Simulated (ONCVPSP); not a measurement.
# PBE ONCV dataset for K (Z = 19), scalar-relativistic all-electron reference.

* Element: K (Z = 19)
* Generator: ONCVPSP 4.0.1
* Type: optimised norm-conserving Vanderbilt (ONCV)
* Functional: PBE
* Relativity: scalar-relativistic
* Frozen core: [Ar]
* Valence charge: 1
* Reference configuration: 3d0.5 4s0.5
* Partial waves: 4s: rc 2.75 bohr, ncon 4, nbas 8, qcut 3 1/bohr, 2 projectors, debl 3 Ha; p scattering state at 0.15 Ha: rc 4.15 bohr, ncon 3, nbas 7, qcut 1.8 1/bohr, 2 projectors, debl 3.1 Ha; 3d: rc 4.00 bohr, ncon 4, nbas 8, qcut 2.5 1/bohr, 2 projectors, debl 2.1 Ha
* Local potential: polynomial inside 2.05 bohr (lpopt 4, dvloc0 -1 Ha)
* Core correction: Teter function fitted to the true core (icmod 2), fcfact 0.6

All-electron outer shells of the reference configuration (PBE, scalar-relativistic, ld1.x):

```tsv
shell	level (eV)	outermost node (bohr)	outermost maximum (bohr)
3p	-19.82	0.45	1.15
4s	-2.87	1.58	3.93
3d	-0.38	–	7.81
```

Does the generator finish with these settings?

No. ONCVPSP 4.0.1 stopped with "optimize: ERROR ps0norm > uunorm, code will stop": the continuity conditions at rc already need more norm inside rc than the all-electron wave has, so norm conservation cannot be met. It happened in the s channel.

Run time: the ONCVPSP run behind this lasted 0.31 s of wall time on one thread (processor not recorded).
